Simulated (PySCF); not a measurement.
Compound: BrF2HP (charge +1).
InChI=1S/BrF2P/c1-4(2)3/p+1

Computed, not measured: PBE0-D3(BJ)/def2-SVP geometry optimisation, gas phase (PySCF).

Take the most abundant isotopes and a rigid rotor. 

Give the principal moments of inertia and the rotational constants in GHz.

Ia = 67.03, Ib = 233.69, Ic = 280.77 u·Å²; 505379 MHz·u·Å²/I gives 7539, 2163 and 1800 MHz, that is A = 7.5394, B = 2.1626, C = 1.7999 GHz.

What kind of rotor is it?

An asymmetric top. Ray's parameter κ = (2B − A − C)/(A − C) = -0.874; −1 is the prolate and +1 the oblate limit.

What does the inertial defect say?

Not planar: Δ = Ic − Ia − Ib = -19.95 u·Å². For a rigid frame Δ = −2 Σ m c², so Σ m c² = 9.97 u·Å² lies off the ab plane: 3.03 from hydrogen and 6.94 from heavier atoms. The atom farthest from that plane is 1.73 Å away.

Give the other two planar moments, Paa and Pbb, and the rms extents of the mass along the axes.

Paa = Σ m a² = (Ib + Ic − Ia)/2 = 223.72 and Pbb = Σ m b² = (Ia + Ic − Ib)/2 = 57.06 u·Å². With the mass M = 148.90 u, the rms extents √(P/M) along a, b and c are 1.23, 0.62, 0.26 Å.

List the rotational levels J(Ka,Kc) to J = 3 (cm⁻¹).

Above 0(0,0):
J = 1: 1(0,1) 0.1322, 1(1,1) 0.3115, 1(1,0) 0.3236
J = 2: 2(0,2) 0.3959, 2(1,2) 0.5638, 2(1,1) 0.6001, 2(2,1) 1.1381, 2(2,0) 1.1387
J = 3: 3(0,3) 0.7901, 3(1,3) 0.9418, 3(1,2) 1.0144, 3(2,2) 1.5347, 3(2,1) 1.5376, 3(3,1) 2.4620, 3(3,0) 2.4620
The levels of one J sum to (2J + 1)J(J + 1)(A + B + C)/3.

Predict some low-J microwave lines.

The dipole components (about the centre of mass, as the species is charged) are |μa| = 1.40 D, |μb| = 0.00 D, |μc| = 2.58 D; the mirror of this Cs structure is the ac plane, so μb vanishes by symmetry and there are no b-type lines. The squared components, which scale the intensities, stand as 0.29 : 1.00 (a : c). Some of the stronger lines:

```tsv
type	branch	J(Ka,Kc)	MHz	lower level (cm⁻¹)
a	Q	1(1,0) ← 1(1,1)	363	0.312
a	Q	2(1,1) ← 2(1,2)	1088	0.564
a	R	1(0,1) ← 0(0,0)	3963	0.000
c	Q	2(1,2) ← 2(0,2)	5032	0.396
c	Q	1(1,1) ← 1(0,1)	5377	0.132
a	R	2(1,2) ← 1(1,1)	7562	0.312
a	R	2(0,2) ← 1(0,1)	7907	0.132
a	R	2(1,1) ← 1(1,0)	8288	0.324
c	R	1(1,0) ← 0(0,0)	9702	0.000
c	R	2(1,1) ← 1(0,1)	14027	0.132
c	Q	2(2,1) ← 2(1,1)	16130	0.600
c	R	2(2,0) ← 1(1,0)	24436	0.324
c	R	2(2,1) ← 1(1,1)	24781	0.312
```

No frequency check. These are rigid-rotor constants of the computed structure; measured ground-state constants (B0) also hold zero-point vibration. Quadrupole hyperfine structure (79Br) is left out.

The PBE0-D3(BJ)/def2-SVP geometry optimisation behind this (5 atoms in its input) took 7.7 s (wall time) on one thread of Arm Neoverse V1, with a peak memory of 0.45 GiB. The host was shared with other jobs.
